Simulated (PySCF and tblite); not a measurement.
Values are calculated unless marked as measured or tabulated.
System: C8H6O2, numbered as in [cH:1]1[cH:2][o:3][c:4](-[c:5]2[cH:6][cH:7][o:8][cH:9]2)[cH:10]1.

Level: PBE0/pcSseg-1 + D3(BJ), IEF-PCM dimethylsulfoxide on GFN2-xTB stationary points, with GFN2-xTB thermal terms. Rate constants are transition-state-theory values, counting equivalent paths, without tunnelling. Programs: tblite and PySCF.

Task: What barrier does the rotation about the C4–C5 bond (torsion O3–C4–C5–C6 from 180° to 360°, rising) meet, and how fast is it at 298 K?

Result: The electronic barrier is 4.2 kcal/mol and ΔG‡(298 K) 4.6 kcal/mol, over a C1 saddle with an imaginary mode of 66i cm⁻¹ (GFN2-xTB). With 2 equivalent paths, k is 5.5×10⁹ s⁻¹, a mean lifetime of the start of 180 ps against this motion. The end lies 0.6 kcal/mol above the start in free energy.

The calculation behind this (16 atoms in its input) took 1.7 min on one thread of Arm Neoverse V1, with a peak memory of 1 GiB. The host was shared, so the time is rough.
